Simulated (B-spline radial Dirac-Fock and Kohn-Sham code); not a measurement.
**Successive ionisation energies of hassium: Dirac-Fock against NIST**

Model: Dirac-Fock (average of configuration) total-energy differences with a finite nucleus, the Breit interaction including its frequency dependence, and self-energy and vacuum-polarisation corrections. Program: a radial atomic solver. Each value is the difference of the configuration-average energies of two neighbouring ions in their tabulated ground configurations. The model has no electron correlation. NIST's values refer to the lowest levels; many for high charge states are themselves semi-empirical or theoretical. Where a p, d or f shell is open in either ion the computed value averages over both j values and all terms, while the table refers to the lowest levels; that difference holds spin-orbit splitting (largest in heavy or highly charged ions), term energies where several electrons share open shells, and correlation, and it can reach 10 % or more.

```tsv
ion	configuration	computed (eV)	NIST (eV)	kind	NIST − computed (eV)
Hs⁷⁶⁺	[Ar] 3d10 4s2 4p2	6333.8	6840 ± 110	theoretical	+506.22
Hs⁷⁷⁺	[Ar] 3d10 4s2 4p1	6431.9	6950 ± 120	theoretical	+518.14
Hs⁷⁸⁺	[Ar] 3d10 4s2	7234.6	7230 ± 120	theoretical	-4.60
Hs⁷⁹⁺	[Ar] 3d10 4s1	7343.6	7340 ± 140	theoretical	-3.64
Hs⁸⁰⁺	[Ar] 3d10	11355.0	11200 ± 150	theoretical	-154.99
Hs⁸¹⁺	[Ar] 3d9	11567.5	11390 ± 160	theoretical	-177.49
Hs⁸²⁺	[Ar] 3d8	11781.6	11610 ± 170	theoretical	-171.64
Hs⁸³⁺	[Ar] 3d7	11997.4	11830 ± 190	theoretical	-167.43
Hs⁸⁴⁺	[Ar] 3d6	12214.9	12040 ± 200	theoretical	-174.88
Hs⁸⁵⁺	[Ar] 3d5	12434.0	12250 ± 220	theoretical	-183.97
Hs⁸⁶⁺	[Ar] 3d4	12654.7	12910 ± 240	theoretical	+255.29
```

Question: Where in this range is the largest relative jump, and why?

Answer: From Hs⁷⁹⁺ (7343.6 eV) to Hs⁸⁰⁺ (11355.0 eV), a factor of 1.55. The configuration goes from [Ar] 3d10 4s1 to [Ar] 3d10, so the next electron comes out of a deeper subshell.
